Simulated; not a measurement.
Results of a calculation; reference values are marked as such.
The tungsten ion W4+, configuration [Xe] 4f14 5d1.75 6p0.25 (fractional occupations, a model configuration).

Level of theory: Dirac Kohn-Sham, PBE, spin-unpolarised, spherical densities, finite nucleus; open shells fill j = l - 1/2 first; Fermi nuclear charge, rms radius 5.3658 fm (a radial shooting solver on a logarithmic mesh with Libxc functionals).

Energy parts (Ry):
| part | energy |
|---|---|
| total | -32320.0955 |
| kinetic | 36397.3844 |
| electron-nucleus | -80489.0095 |
| Hartree | 12418.9770 |
| exchange-correlation | -647.4474 |

Orbitals (lengths in bohr, moments of r in powers of bohr):
| orbital | occ. | eigenvalue (Ry) | <r^4> | small-component weight |
|---|---|---|---|---|
| 1s1/2 | 2 | -5102.025 | 5.822e-07 | 7.79e-02 |
| 2s1/2 | 2 | -882.7660 | 0.00008711 | 1.76e-02 |
| 2p1/2 | 2 | -844.4895 | 0.00005245 | 1.77e-02 |
| 2p3/2 | 4 | -745.0695 | 0.00007642 | 1.60e-02 |
| 3s1/2 | 2 | -205.8125 | 0.003219 | 5.81e-03 |
| 3p1/2 | 2 | -188.7242 | 0.002840 | 5.75e-03 |
| 3p3/2 | 4 | -167.2252 | 0.003753 | 5.26e-03 |
| 3d3/2 | 4 | -138.3900 | 0.002549 | 5.14e-03 |
| 3d5/2 | 6 | -133.7142 | 0.002775 | 5.01e-03 |
| 4s1/2 | 2 | -45.05164 | 0.07575 | 1.91e-03 |
| 4p1/2 | 2 | -37.95678 | 0.08279 | 1.82e-03 |
| 4p3/2 | 4 | -32.97552 | 0.1095 | 1.63e-03 |
| 4d3/2 | 4 | -21.30866 | 0.1410 | 1.44e-03 |
| 4d5/2 | 6 | -20.39076 | 0.1541 | 1.39e-03 |
| 4f5/2 | 6 | -5.79309 | 0.4640 | 9.85e-04 |
| 4f7/2 | 8 | -5.62801 | 0.4965 | 9.63e-04 |
| 5s1/2 | 2 | -9.02761 | 2.304 | 4.34e-04 |
| 5p1/2 | 2 | -6.89728 | 3.411 | 3.62e-04 |
| 5p3/2 | 4 | -6.14387 | 4.621 | 3.14e-04 |
| 5d3/2 | 1.75 | -3.29704 | 15.11 | 1.81e-04 |
| 5d5/2 | 0 | -3.21625 | 16.49 | 1.74e-04 |
| 5f5/2 | 0 | -1.30445 | 256.9 | 4.20e-05 |
| 5f7/2 | 0 | -1.30096 | 260.7 | 4.21e-05 |
| 6s1/2 | 0 | -2.84238 | 63.02 | 9.67e-05 |
| 6p1/2 | 0.25 | -2.30176 | 104.3 | 7.79e-05 |
| 6p3/2 | 0 | -2.16541 | 129.9 | 7.14e-05 |

The highest occupied level is 6p1/2 at -31.317 eV. The configuration is held as typed, so some empty levels lie below it. The density falls to 0.001 e/bohr^3 at r = 3.36 bohr. The electron density at the nucleus is 1.424e+06 e/bohr^3.

Time and hardware: the calculation behind this needed 0.15 s of wall time on one thread (processor not recorded).
